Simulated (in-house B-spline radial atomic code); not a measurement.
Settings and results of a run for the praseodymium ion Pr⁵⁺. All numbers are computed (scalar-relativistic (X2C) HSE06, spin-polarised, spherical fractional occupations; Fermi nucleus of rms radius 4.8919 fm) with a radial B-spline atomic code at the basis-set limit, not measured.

Command:
```bash
python run_scf.py task.json out
```
Settings (nuclear radius in fm, mass in u):
```
Z                59
configuration    [Kr] 4d10 5s2 5p6
hamiltonian      x2c
method           hse06
spin_polarised   True
nucleus          fermi
rms_radius       4.8919
atomic_mass      140.90766
speed_of_light   137.035999084
```

Output (hartree, bohr):
```
 radial grid: 68 intervals, B-splines of order 8, outer radius 25.4386 bohr

 iter        energy (Eh)    residual
    1       -9213.804069    8.45e-01
    2       -9225.612221    4.96e-01
    3       -9230.824775    1.19e-01
    4       -9231.138006    3.28e-02
    5       -9231.152439    1.47e-02
    6       -9231.157275    1.67e-03
    7       -9231.157292    1.31e-04
    8       -9231.157293    1.03e-05
    9       -9231.157293    7.55e-08

 total energy                     -9231.15729
 kinetic                            9933.0752
 electron-nucleus                 -22387.3004
 Hartree                            3438.6573
 exact exchange                      -52.3729
 exchange-correlation               -163.2165

 orbital      occ     eigenvalue          <r>       <r^2>       <1/r>       r_max
 1s up      1.000     -1540.1238    0.0234227 0.000755637     68.7148     0.01462
 1s down    1.000     -1540.1238    0.0234227 0.000755637     68.7148     0.01462
 2s up      1.000      -251.1269     0.102434    0.012446     15.7652     0.08711
 2s down    1.000      -251.1269     0.102434    0.012446     15.7652     0.08711
 2p up      3.000      -225.1762    0.0902025  0.00994831     14.2052      0.0699
 2p down    3.000      -225.1762    0.0902025  0.00994831     14.2052      0.0699
 3s up      1.000       -56.9224     0.271724   0.0844962      5.6315      0.2491
 3s down    1.000       -56.9224     0.271724   0.0844962      5.6315      0.2491
 3p up      3.000       -48.6262     0.269805   0.0844676     5.18235      0.2438
 3p down    3.000       -48.6262     0.269805   0.0844676     5.18235      0.2438
 3d up      5.000       -36.8400     0.247421   0.0720974     4.87559      0.2007
 3d down    5.000       -36.8400     0.247421   0.0720974     4.87559      0.2007
 4s up      1.000       -13.7044     0.617276    0.429492     2.33134      0.5773
 4s down    1.000       -13.7044     0.617276    0.429492     2.33134      0.5773
 4p up      3.000       -10.9315     0.650905    0.480972     2.12448      0.6012
 4p down    3.000       -10.9315     0.650905    0.480972     2.12448      0.6012
 4d up      5.000        -6.8911     0.709353    0.581246     1.86273      0.6295
 4d down    5.000        -6.8911     0.709353    0.581246     1.86273      0.6295
 5s up      1.000        -3.6805      1.39269     2.16396    0.963588       1.292
 5s down    1.000        -3.6805      1.39269     2.16396    0.963588       1.292
 5p up      3.000        -2.8776      1.54777     2.68072    0.849833       1.421
 5p down    3.000        -2.8776      1.54777     2.68072    0.849833       1.421
```


One-electron X2C: radii and densities carry no picture-change correction, so inner-shell <1/r> comes out high (for 1s by about 2 % at Z = 33, 5 % at 54, 10 % at 75, 30 % at 118) and <r> low.

Run time: the run behind this took 0.67 s (wall time) on one thread (processor not recorded).
